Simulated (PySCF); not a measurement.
C₄H₁₄Al₂O₂, singlet, geometry from GFN2-xTB (such geometries of metal compounds can be far from the true shape). Base run: DF-PBE/3-21G (PySCF).

The PySCF input:
```python
from pyscf import gto, scf, dft

mol = gto.M(
    atom='''
Al    1.399460    0.030247   -0.000936
Al   -1.399460   -0.030247    0.000936
O    -0.025946    1.200463    0.000498
H    -0.046554    2.153906   -0.000095
C     2.326757    0.047898    1.761316
H     2.997098   -0.810218    1.853831
H     1.684533    0.039023    2.646163
H     2.969146    0.927402    1.850779
C     2.324298    0.052628   -1.764426
H     3.003968   -0.798302   -1.854772
H     2.956812    0.938903   -1.857811
H     1.681108    0.033721   -2.648413
O     0.025946   -1.200463   -0.000498
H     0.046554   -2.153906    0.000095
C    -2.324298   -0.052628    1.764426
H    -2.956812   -0.938903    1.857811
H    -3.003968    0.798302    1.854772
H    -1.681108   -0.033721    2.648413
C    -2.326757   -0.047898   -1.761316
H    -2.969146   -0.927402   -1.850779
H    -1.684533   -0.039023   -2.646163
H    -2.997098    0.810218   -1.853831
''',
    basis='3-21g',
    charge=0,
    spin=0,
    verbose=4,
)

mf = dft.RKS(mol)
mf.xc = 'pbe'
mf = mf.density_fit(auxbasis='def2-universal-jkfit')
mf.kernel()
```

Each row names what was changed in the base input (with any setting that the change needs).

| change | ΔE vs base (kcal/mol) | <S^2> | SCF cycles |
|---|---|---|---|
| base | 0.000 | 0.000 | 9 |
| charge = 2; multiplicity = 1 | 479.5 | 0.000 | 12 |
| reference = unrestricted | 0.000 | 0.000 | 9 |
| charge = 0; multiplicity = 5 | 280.4 | 6.004 | 12 |
| charge = 1; multiplicity = 2 | 179.3 | 0.751 | 13 |
| charge = 1; multiplicity = 4 | 328.2 | 3.753 | 12 |
| charge = 0; multiplicity = 3 | 130.7 | 2.001 | 14 |
| charge = -1; multiplicity = 2 | 53.05 | 0.751 | 10 |

Open shells are given as the SCF converged; they aren't shown to be the lowest states, and a large step between rows can be another state.

All states are at the same geometry, so the differences are vertical. Another spin state of an ion may lie lower. Anions depend strongly on diffuse functions, and one that lies above the neutral species isn't bound at this level. A row whose <S^2> is well above S(S+1) is a mixture of spin states.
